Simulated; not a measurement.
# Nudged elastic band run: ClFH₇NOSi

Input file:

```yaml
crystal:
  periodic: [false, false, false]
  atoms:
    - { symbol: Si, position_ang: [-1.301163, -0.486809, 0.242621] }
    - { symbol: "N", position_ang: [0.238455, -0.434975, 1.097959] }
    - { symbol: H, position_ang: [-1.381514, -1.573886, -0.756497] }
    - { symbol: H, position_ang: [-2.33638, -0.649835, 1.297436] }
    - { symbol: Cl, position_ang: [-1.734074, 1.319158, -0.694483] }
    - { symbol: H, position_ang: [1.303919, 0.678672, -1.119178] }
    - { symbol: O, position_ang: [1.028676, -0.146716, -1.565977] }
    - { symbol: H, position_ang: [0.977482, 1.039861, 0.795064] }
    - { symbol: F, position_ang: [1.476591, 1.73819, 0.350101] }
    - { symbol: H, position_ang: [0.201207, -0.692275, 2.083445] }
    - { symbol: H, position_ang: [0.976462, -0.950906, 0.617581] }
    - { symbol: H, position_ang: [0.550338, 0.15942, -2.348073] }
basis:
  gaussian: { orbitals: def2-SVP }
hamiltonian:
  xc: b3lyp
  dispersion: d4
neb:
  order_check: false
  images: 1
  f_tol: 0.03
  max_iterations: 60
  climbing: false
  final_atoms:
    - { symbol: Si, position_ang: [-1.74530306, -0.57218444, -0.92802146] }
    - { symbol: "N", position_ang: [1.35353708, 0.78561446, 1.24825445] }
    - { symbol: H, position_ang: [-2.99480098, -0.06403501, -1.53687875] }
    - { symbol: H, position_ang: [-1.63345879, -2.05008693, -1.01360985] }
    - { symbol: Cl, position_ang: [-1.92351504, -0.15973704, 1.1440504] }
    - { symbol: H, position_ang: [1.62712533, -0.23980717, 0.16562236] }
    - { symbol: O, position_ang: [-0.47653909, 0.23241213, -1.576829] }
    - { symbol: H, position_ang: [1.49999894, 1.7388216, 0.91177624] }
    - { symbol: F, position_ang: [1.65183681, -0.87206661, -0.6152411] }
    - { symbol: H, position_ang: [0.35631653, 0.69121375, 1.46875448] }
    - { symbol: H, position_ang: [1.87877375, 0.6807003, 2.11756437] }
    - { symbol: H, position_ang: [0.40602751, -0.17094604, -1.38544314] }
  initial_path:
    images:
      - { positions_ang: [[-1.301163, -0.486809, 0.242621], [0.238455, -0.434975, 1.097959], [-1.381514, -1.573886, -0.756497], [-2.33638, -0.649835, 1.297436], [-1.734074, 1.319158, -0.694483], [1.303919, 0.678672, -1.119178], [1.028676, -0.146716, -1.565977], [0.977482, 1.039861, 0.795064], [1.476591, 1.73819, 0.350101], [0.201207, -0.692275, 2.083445], [0.976462, -0.950906, 0.617581], [0.550338, 0.15942, -2.348073]] }
      - { positions_ang: [[-1.1406069, -0.49133775, -0.18868993], [0.40868685, -0.26049158, 1.24068737], [-1.15364276, -1.67124428, -1.03448265], [-2.04342672, -0.8598635, 0.92823864], [-2.05210448, 1.24755203, -0.71479243], [1.28090486, 0.75204809, -0.85756057], [0.42942545, 0.01008075, -1.43820159], [1.29022441, 0.64298839, 0.80665045], [1.9115618, 1.29904155, 0.0085772], [0.03934927, -0.02910977, 2.1526225], [0.89769674, -1.14178144, 1.29847142], [0.13193048, 0.50201651, -2.2015214]] }
      - { positions_ang: [[-1.74530306, -0.57218444, -0.92802146], [1.35353708, 0.78561446, 1.24825445], [-2.99480098, -0.06403501, -1.53687875], [-1.63345879, -2.05008693, -1.01360985], [-1.92351504, -0.15973704, 1.1440504], [1.62712533, -0.23980717, 0.16562236], [-0.47653909, 0.23241213, -1.576829], [1.49999894, 1.7388216, 0.91177624], [1.65183681, -0.87206661, -0.6152411], [0.35631653, 0.69121375, 1.46875448], [1.87877375, 0.6807003, 2.11756437], [0.40602751, -0.17094604, -1.38544314]] }
```

Launched with:

```bash
$ dft run input.yaml --threads 2 --pin off --max-ram 3072MiB --backend cpu --events-out ev --progress --plain --runs-dir out
```

Output, in part (warnings, iteration lines, the closing report on the highest movable image, with atoms numbered from 0):

```
NEB end point (image 0): max|allowed force component| = 2.222e-2 eV/Å (the criterion of neb.relax_end_points is 1.000e-2)
NEB end point (image 2): max|allowed force component| = 9.942e-3 eV/Å (the criterion of neb.relax_end_points is 1.000e-2)
NEB iter   1: max|band force component| = 8.427e0 eV/Å  barrier→ = 1.1188 eV  barrier← = 1.9325 eV  Δτ_max = 0.1800 Å  (79 SCF iters)
NEB iter   2: max|band force component| = 6.912e0 eV/Å  barrier→ = 1.3376 eV  barrier← = 2.1513 eV  Δτ_max = 0.1499 Å  (28 SCF iters)
NEB iter   3: max|band force component| = 6.659e0 eV/Å  barrier→ = 1.8866 eV  barrier← = 2.7003 eV  Δτ_max = 0.1424 Å  (29 SCF iters)
NEB iter   4: max|band force component| = 5.510e0 eV/Å  barrier→ = 2.3423 eV  barrier← = 3.1560 eV  Δτ_max = 0.1840 Å  (28 SCF iters)
NEB iter   5: max|band force component| = 5.815e0 eV/Å  barrier→ = 3.0357 eV  barrier← = 3.8494 eV  Δτ_max = 0.1616 Å  (28 SCF iters)
NEB iter   6: max|band force component| = 6.073e0 eV/Å  barrier→ = 3.3544 eV  barrier← = 4.1681 eV  Δτ_max = 0.1948 Å  (27 SCF iters)
NEB iter   7: max|band force component| = 5.790e0 eV/Å  barrier→ = 3.7175 eV  barrier← = 4.5312 eV  Δτ_max = 0.1946 Å  (29 SCF iters)
NEB iter   8: max|band force component| = 4.411e0 eV/Å  barrier→ = 2.8959 eV  barrier← = 3.7096 eV  Δτ_max = 0.1958 Å  (28 SCF iters)
NEB iter   9: max|band force component| = 2.689e0 eV/Å  barrier→ = 1.7699 eV  barrier← = 2.5836 eV  Δτ_max = 0.1950 Å  (29 SCF iters)
NEB iter  10: max|band force component| = 2.083e0 eV/Å  barrier→ = 1.0713 eV  barrier← = 1.8850 eV  Δτ_max = 0.1971 Å  (29 SCF iters)
NEB iter  11: max|band force component| = 1.462e0 eV/Å  barrier→ = 0.4902 eV  barrier← = 1.3039 eV  Δτ_max = 0.2000 Å  (29 SCF iters)
NEB iter  12: max|band force component| = 5.824e-1 eV/Å  barrier→ = 0.1228 eV  barrier← = 0.9364 eV  Δτ_max = 0.1937 Å  (29 SCF iters)
NEB iter  13: max|band force component| = 5.156e-1 eV/Å  barrier→ = 0.1113 eV  barrier← = 0.9249 eV  Δτ_max = 0.1976 Å  (27 SCF iters)
NEB iter  14: max|band force component| = 6.346e-1 eV/Å  barrier→ = 0.0594 eV  barrier← = 0.8731 eV  Δτ_max = 0.1000 Å  (29 SCF iters)
NEB iter  15: max|band force component| = 2.608e-1 eV/Å  barrier→ = 0.0264 eV  barrier← = 0.8400 eV  Δτ_max = 0.1188 Å  (29 SCF iters)
NEB iter  16: max|band force component| = 1.477e-1 eV/Å  barrier→ = 0.0000 eV  barrier← = 0.8137 eV  Δτ_max = 0.2000 Å  (29 SCF iters)
NEB iter  17: max|band force component| = 3.309e-1 eV/Å  barrier→ = 0.0000 eV  barrier← = 0.8137 eV  Δτ_max = 0.1003 Å  (29 SCF iters)
NEB iter  18: max|band force component| = 2.940e-1 eV/Å  barrier→ = 0.0000 eV  barrier← = 0.8137 eV  Δτ_max = 0.1001 Å  (28 SCF iters)
NEB iter  19: max|band force component| = 2.419e-1 eV/Å  barrier→ = 0.0000 eV  barrier← = 0.8137 eV  Δτ_max = 0.1001 Å  (26 SCF iters)
NEB iter  20: max|band force component| = 1.217e-1 eV/Å  barrier→ = 0.0000 eV  barrier← = 0.8137 eV  Δτ_max = 0.2000 Å  (25 SCF iters)
NEB iter  21: max|band force component| = 8.406e-1 eV/Å  barrier→ = 0.0000 eV  barrier← = 0.8137 eV  Δτ_max = 0.1006 Å  (28 SCF iters)
NEB iter  22: max|band force component| = 1.995e-1 eV/Å  barrier→ = 0.0000 eV  barrier← = 0.8137 eV  Δτ_max = 0.1981 Å  (29 SCF iters)
NEB iter  23: max|band force component| = 7.276e-1 eV/Å  barrier→ = 0.0000 eV  barrier← = 0.8137 eV  Δτ_max = 0.1018 Å  (29 SCF iters)
NEB iter  24: max|band force component| = 5.093e-1 eV/Å  barrier→ = 0.0000 eV  barrier← = 0.8137 eV  Δτ_max = 0.1002 Å  (28 SCF iters)
NEB iter  25: max|band force component| = 2.157e-1 eV/Å  barrier→ = 0.0000 eV  barrier← = 0.8137 eV  Δτ_max = 0.2000 Å  (28 SCF iters)
NEB iter  26: max|band force component| = 5.007e-1 eV/Å  barrier→ = 0.0000 eV  barrier← = 0.8137 eV  Δτ_max = 0.1005 Å  (29 SCF iters)
NEB iter  27: max|band force component| = 2.793e-1 eV/Å  barrier→ = 0.0000 eV  barrier← = 0.8137 eV  Δτ_max = 0.1004 Å  (28 SCF iters)
NEB iter  28: max|band force component| = 3.888e-1 eV/Å  barrier→ = 0.0000 eV  barrier← = 0.8137 eV  Δτ_max = 0.0500 Å  (29 SCF iters)
NEB iter  29: max|band force component| = 1.185e-1 eV/Å  barrier→ = 0.0000 eV  barrier← = 0.8137 eV  Δτ_max = 0.0200 Å  (27 SCF iters)
NEB iter  30: max|band force component| = 7.605e-2 eV/Å  barrier→ = 0.0000 eV  barrier← = 0.8137 eV  Δτ_max = 0.0175 Å  (26 SCF iters)
NEB iter  31: max|band force component| = 4.759e-2 eV/Å  barrier→ = 0.0000 eV  barrier← = 0.8137 eV  Δτ_max = 0.0117 Å  (25 SCF iters)
NEB iter  32: max|band force component| = 2.378e-2 eV/Å  barrier→ = 0.0000 eV  barrier← = 0.8137 eV  Δτ_max = 0.0000 Å  (50 SCF iters)
Total energy: -26760.84396353 eV, -983.4428765080 hartree
Atom 0 at    -1.301163    -0.486809     0.242621 Å, force     0.001159    -0.003856    -0.005297 eV/Å
Atom 1 at     0.238455    -0.434975     1.097959 Å, force     0.002642    -0.001074     0.010161 eV/Å
Atom 2 at    -1.381514    -1.573886    -0.756497 Å, force     0.002642     0.000772     0.003242 eV/Å
Atom 3 at    -2.336380    -0.649835     1.297436 Å, force    -0.003387    -0.003445    -0.000834 eV/Å
Atom 4 at    -1.734074     1.319158    -0.694483 Å, force    -0.004637     0.008938    -0.002072 eV/Å
Atom 5 at     1.303919     0.678672    -1.119178 Å, force    -0.002623     0.000030    -0.000674 eV/Å
Atom 6 at     1.028676    -0.146716    -1.565977 Å, force    -0.011441     0.005360    -0.019692 eV/Å
Atom 7 at     0.977482     1.039861     0.795064 Å, force     0.003444     0.001457    -0.004838 eV/Å
Atom 8 at     1.476591     1.738190     0.350101 Å, force    -0.002283    -0.006627     0.004105 eV/Å
Atom 9 at     0.201207    -0.692275     2.083445 Å, force     0.003116     0.005649    -0.004407 eV/Å
Atom 10 at     0.976462    -0.950906     0.617581 Å, force    -0.000860    -0.000643    -0.001917 eV/Å
Atom 11 at     0.550338     0.159420    -2.348073 Å, force     0.012228    -0.006561     0.022223 eV/Å
Dipole moment:    -0.139110    -0.503349     0.246069 e Å
```

The forces met the threshold. The highest image is an end point: on this band no image between the ends rises above it. So few images can step over the top or miss a turn of the path. The orbitals stay closed-shell, which can raise the energy where a bond breaks towards radicals; this wasn't checked here.

Final band (atoms are numbered from 1 in the order of the input):

```tsv
image	path coordinate (Å)	energy (kJ/mol)	Si1–N2 (Å)	H6–O7 (Å)	H8–F9 (Å)
0	0.00	0.0	1.76	0.98	0.97
1	4.45	-35.0	2.18	1.57	1.84
2	8.89	-78.5	4.02	2.77	3.03
```

The run took 74 s on 2 threads of Intel(R) Xeon(R) 6975P-C (Granite Rapids), with other jobs on the host, peak memory 0.27 GiB.
